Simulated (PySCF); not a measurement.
Compound: C3H6O2Si.
SMILES: `O=C1OCC[SiH2]1`

The closed-shell ground state was solved at several levels (PySCF, density fitting, gas phase, non-relativistic). Isolated species at its PBE0-D3(BJ)/def2-SVP geometry (one conformer only).

| level | basis functions | HOMO (eV) | LUMO (eV) | gap (eV) | dipole (D) |
| --- | --- | --- | --- | --- | --- |
| PBE0/6-311+G(2d,p) | 206 | -7.39 | -0.79 | 6.60 | 4.74 |
| CAM-B3LYP/pcSseg-1 | 139 | -8.71 | 0.60 | 9.31 | 4.83 |
| PBE/def2-SVPD | 178 | -5.98 | -1.83 | 4.15 | 4.55 |
| LDA/def2-SVPD | 178 | -6.15 | -2.07 | 4.08 | 4.67 |
| CAM-B3LYP/def2-SVPD | 178 | -8.84 | 0.36 | 9.20 | 4.93 |
| wB97X-D/pcSseg-1 | 139 | -9.23 | 1.22 | 10.45 | 4.85 |
| B97-2/pcSseg-1 | 139 | -7.06 | -0.66 | 6.40 | 4.71 |

(1) Estimate the row for KT2/pcSseg-1, a basis of 139 functions; the other rows only guide the guess.

(2) Over all these levels, which gives the widest orbital gap and which the narrowest?

(3) How far do the dipole and the HOMO energy spread over the levels?

## Answers

(1) HOMO -6.00 eV, LUMO -1.61 eV, gap 4.39 eV, dipole 4.43 D.

(2) wB97X-D/pcSseg-1 (range-separated hybrid) has the widest, 10.45 eV, and LDA/def2-SVPD (LDA) the narrowest, 4.08 eV. Functional and basis both differ between the two, so the spread mixes both effects.

(3) The dipole runs from 4.43 to 4.93 D (mean 4.71 D) and the HOMO from -9.23 to -5.98 eV.

Timing: 8 timed runs behind this (inputs of 12 atoms) took 12 to 84 s of wall time each (median 22 s), on one thread of Arm Neoverse V1. For example: B97-2/pcSseg-1 NMR shielding, 12 s; wB97X-D/pcSseg-1 NMR shielding, 16 s; KT2/pcSseg-1 NMR shielding, 20 s; PBE0/6-311+G(2d,p) NMR shielding, 25 s; TDDFT CAM-B3LYP/def2-SVPD, 62 s; TDDFT PBE/def2-SVPD, 84 s. Each time covers all that its run computed. The hosts were shared, so the times are rough.
